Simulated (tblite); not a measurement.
Compound: C₅H₁₅GeNSi.
Atom-mapped SMILES: `[CH2:1]=[N:2][CH2:3][Si:4]([CH3:5])([CH3:6])[GeH2:7][CH3:8]` (hydrogens: H9, H10 on C1; H11, H12 on C3; H13, H14, H15 on C5; H16, H17, H18 on C6; H19, H20 on Ge7; H21, H22, H23 on C8)

Computed with GFN2-xTB (tblite), gas phase: L-BFGS steps from a force-field or distance-geometry start until the largest atomic force falls under 0.01 eV/Å.

At the end of the run (lengths in Å): C3–Si4 1.930, Si4–C5 1.909, Ge7–H20 1.504, Si4–Ge7 2.359, C6–H16 1.086, N2–C3 1.419, C8–H21 1.085, Si4–Ge7–C8 114.5°, C3–Si4–Ge7 100.4°, C6–Si4–Ge7 115.9°, N2–C3–Si4 103.4°, C1–N2–C3–Si4 118°, N2–C3–Si4–C5 -87°, C3–Si4–Ge7–C8 -86°, H11–C3–N2–C1 -6°, H11–C3–Si4–C5 37°.

Question: These geometries were met on the way; a selection of coordinates is given. Order them by energy above the end point, lowest first.
A. C3–Si4 1.898, Si4–C5 1.883, Ge7–H20 1.502, Si4–Ge7 2.315, C6–H16 1.082, N2–C3 1.447, C8–H21 1.086, Si4–Ge7–C8 109.3°, C3–Si4–Ge7 109.8°, C6–Si4–Ge7 109.5°, N2–C3–Si4 108.9°, C1–N2–C3–Si4 -179°, N2–C3–Si4–C5 -59°, C3–Si4–Ge7–C8 -63°, H11–C3–N2–C1 59°, H11–C3–Si4–C5 63°
B. C3–Si4 1.922, Si4–C5 1.898, Ge7–H20 1.525, Si4–Ge7 2.366, C6–H16 1.086, N2–C3 1.429, C8–H21 1.085, Si4–Ge7–C8 124.4°, C3–Si4–Ge7 102.5°, C6–Si4–Ge7 118.6°, N2–C3–Si4 105.3°, C1–N2–C3–Si4 144°, N2–C3–Si4–C5 -76°, C3–Si4–Ge7–C8 -66°, H11–C3–N2–C1 16°, H11–C3–Si4–C5 49°
C. C3–Si4 1.930, Si4–C5 1.912, Ge7–H20 1.511, Si4–Ge7 2.360, C6–H16 1.090, N2–C3 1.422, C8–H21 1.083, Si4–Ge7–C8 121.1°, C3–Si4–Ge7 102.2°, C6–Si4–Ge7 116.1°, N2–C3–Si4 106.6°, C1–N2–C3–Si4 130°, N2–C3–Si4–C5 -81°, C3–Si4–Ge7–C8 -70°, H11–C3–N2–C1 2°, H11–C3–Si4–C5 46°
D. C3–Si4 1.851, Si4–C5 1.855, Ge7–H20 1.555, Si4–Ge7 2.313, C6–H16 1.121, N2–C3 1.453, C8–H21 1.118, Si4–Ge7–C8 109.5°, C3–Si4–Ge7 109.8°, C6–Si4–Ge7 109.0°, N2–C3–Si4 109.8°, C1–N2–C3–Si4 -179°, N2–C3–Si4–C5 -58°, C3–Si4–Ge7–C8 -63°, H11–C3–N2–C1 61°, H11–C3–Si4–C5 62°
E. C3–Si4 1.920, Si4–C5 1.907, Ge7–H20 1.528, Si4–Ge7 2.352, C6–H16 1.088, N2–C3 1.440, C8–H21 1.085, Si4–Ge7–C8 120.2°, C3–Si4–Ge7 104.6°, C6–Si4–Ge7 115.8°, N2–C3–Si4 105.9°, C1–N2–C3–Si4 166°, N2–C3–Si4–C5 -66°, C3–Si4–Ge7–C8 -64°, H11–C3–N2–C1 39°, H11–C3–Si4–C5 58°

Answer: C (0.079 eV), B (0.141 eV), E (0.229 eV), A (0.369 eV), D (0.651 eV).

| step | E above end (eV) | rms distance from the end, all atoms (Å) | largest force (eV/Å) | rms shift of all bonds from the end (Å) |
| --- | --- | --- | --- | --- |
| 45 | 0.079 | 0.331 | 0.230 | 0.005 |
| 38 | 0.141 | 0.375 | 0.195 | 0.008 |
| 29 | 0.229 | 0.455 | 0.357 | 0.008 |
| 4 | 0.369 | 0.555 | 0.586 | 0.017 |
| 0 | 0.651 | 0.560 | 1.824 | 0.033 |

Rows stand in the order of the answer.

The GFN2-xTB geometry optimisation behind this (23 atoms in its input) needed 2.9 s (wall time) on one thread of Arm Neoverse N1, with a peak memory of 0.18 GiB. The host was shared with other jobs.
